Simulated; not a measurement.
AlEt2(SiH3) (C₄H₁₃AlSi). The state is a singlet with charge 0. Geometry PBE-D4/def2-SVP.

```xyz
19

Al   -0.094   -0.035    0.138
C    -2.029    0.007   -0.290
C    -2.424    0.625   -1.640
H    -2.553    0.521    0.550
H    -2.391   -1.047   -0.222
H    -3.520    0.588   -1.824
H    -2.121    1.691   -1.712
H    -1.937    0.103   -2.491
C     0.535   -0.621    1.923
C     2.040   -0.886    2.091
H    -0.062   -1.516    2.217
H     0.199    0.169    2.639
H     2.309   -1.171    3.131
H     2.391   -1.707    1.431
H     2.649    0.006    1.831
Si    1.492    0.688   -1.620
H     1.344   -0.152   -2.871
H     2.949    0.625   -1.228
H     1.223    2.114   -2.052
```

LC-ωPBE has ω = 0.4 bohr⁻¹.

Q: Estimate the orbital energies around the gap (eV) with PBE-D4/def2-SVP, PBE-D4/def2-TZVPD, PBE0-D4/def2-TZVPD, r2SCAN0-D4/def2-TZVP, LC-ωPBE/def2-TZVP.

A: 
| orbital | PBE-D4/def2-SVP | PBE-D4/def2-TZVPD | PBE0-D4/def2-TZVPD | r2SCAN0-D4/def2-TZVP | LC-ωPBE/def2-TZVP |
| --- | --- | --- | --- | --- | --- |
| HOMO−13 | -12.69 | -12.76 | -14.56 | -14.87 | -18.11 |
| HOMO−12 | -10.45 | -10.54 | -12.12 | -12.40 | -15.20 |
| HOMO−11 | -10.35 | -10.44 | -12.03 | -12.30 | -15.09 |
| HOMO−10 | -10.14 | -10.22 | -11.80 | -12.05 | -14.92 |
| HOMO−9 | -9.92 | -10.00 | -11.56 | -11.83 | -14.63 |
| HOMO−8 | -9.09 | -9.15 | -10.58 | -10.78 | -13.48 |
| HOMO−7 | -8.70 | -8.77 | -10.18 | -10.38 | -13.03 |
| HOMO−6 | -8.13 | -8.22 | -9.63 | -9.83 | -12.47 |
| HOMO−5 | -8.05 | -8.13 | -9.50 | -9.70 | -12.36 |
| HOMO−4 | -8.01 | -8.08 | -9.43 | -9.61 | -12.28 |
| HOMO−3 | -7.96 | -8.04 | -9.35 | -9.58 | -12.18 |
| HOMO−2 | -7.93 | -8.00 | -9.32 | -9.53 | -12.15 |
| HOMO−1 | -5.97 | -6.02 | -7.23 | -7.39 | -9.92 |
| HOMO | -5.87 | -5.91 | -6.98 | -7.13 | -9.54 |
| LUMO | -2.12 | -2.20 | -1.44 | -1.33 | 0.60 |
| LUMO+1 | -0.30 | -0.97 | -0.36 | 0.39 | 2.10 |
| LUMO+2 | -0.15 | -0.55 | 0.19 | 0.56 | 2.48 |
| LUMO+3 | 1.03 | -0.09 | 0.50 | 1.58 | 3.20 |
| LUMO+4 | 1.09 | 0.26 | 0.91 | 1.74 | 3.57 |
| LUMO+5 | 1.51 | 0.38 | 1.05 | 2.07 | 3.75 |

Wall-clock times with 19 atoms in the input: PBE-D4/def2-SVP single point, 11 s; r2SCAN0-D4/def2-TZVP single point, 13 s; PBE-D4/def2-TZVPD single point, 13 s; LC-wPBE/def2-TZVP single point, 15 s; PBE0-D4/def2-TZVPD single point, 15 s. They ran on one NVIDIA H100 GPU, with 2 threads of AMD EPYC 7R13. Launch command: `dft run in.yaml --threads 2 --pin off --events-out ev --progress --plain --max-ram 32768MiB --backend cuda --devices 0, --max-vram 18GiB`. Each time covers all that its run computed. The hosts and some GPUs were shared, so the times are rough. The program was a development build.
